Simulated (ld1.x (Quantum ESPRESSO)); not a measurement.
## Building the ultrasoft potential for Lu (Z = 71) (BLYP, scalar-relativistic).

| Quantity | Value |
| --- | --- |
| Element | lutetium (Lu) |
| Generator | ld1.x (Quantum ESPRESSO) 7.5 |
| Type | ultrasoft |
| Functional | BLYP |
| Relativity | scalar-relativistic |
| Frozen core | [Kr] 4d10 |
| Valence charge | 25 |
| Reference configuration | 4f13 5s2 5p6 5d2 6s2 6p0 |
| Partial waves | 5s (bound): rcut 1.50, rcutus 1.85 bohr; 6s (bound): rcut 1.50, rcutus 1.85 bohr; 5p (bound): rcut 1.24, rcutus 1.32 bohr; 6p (bound, empty): rcut 1.24, rcutus 1.32 bohr; 5d (bound): rcut 1.95, rcutus 2.20 bohr; 5d channel at 0.65 Ry: rcut 1.95, rcutus 2.20 bohr; 4f (bound): rcut 1.00, rcutus 1.10 bohr; 4f channel at 1.85 Ry: rcut 1.00, rcutus 1.10 bohr |
| Local potential | all-electron potential smoothed inside 0.90 bohr (lloc = -1) |
| Core correction | Bessel-smoothed model core, default radius (core density twice the valence density) |
| Augmentation charge | PSQ, radius 1.00 bohr |

All-electron outer shells of the reference configuration (BLYP, scalar-relativistic, ld1.x):

| shell | level (eV) | outermost node (bohr) | outermost maximum (bohr) |
| --- | --- | --- | --- |
| 4p | -366.19 | 0.25 | 0.47 |
| 4d | -199.72 | 0.23 | 0.48 |
| 5s | -64.97 | 0.56 | 1.04 |
| 5p | -34.65 | 0.61 | 1.18 |
| 4f | -16.53 | – | 0.47 |
| 6s | -4.87 | 1.39 | 2.93 |
| 5d | -2.67 | 0.68 | 1.71 |
| 6p | -1.28 | 1.68 | 4.16 |

What the tests gave:

```json
{
  "Cutoffs needed": "180 Ry and 300 Ry (the cutoffs (Ry, on a coarse ladder) from which the occupation-weighted sum of valence levels, in a spherical-Bessel basis at the reference potential, stays within 10 and 1 mRy of its value at 400 Ry)",
  "Ghost test": "ghost state, extra bound levels that the all-electron valence spectrum of the same l lacks: s at -165.7 eV; a true bound ghost makes a file unfit for plane-wave use (spherical-Bessel basis up to 400 Ry, 20 bohr box)",
  "Largest excitation error": "-1112 meV (all-electron minus pseudo) for 4f14 5s1 5p6 5d1 6s2 6p0, out of 7 test configurations",
  "Lowest eigenvalue of the overlap operator": "0.01 (s channel)",
  "Density cutoff estimated by the generator": "650 Ry"
}
```

Generation and tests took about 2.6 s on one core of a shared server CPU.
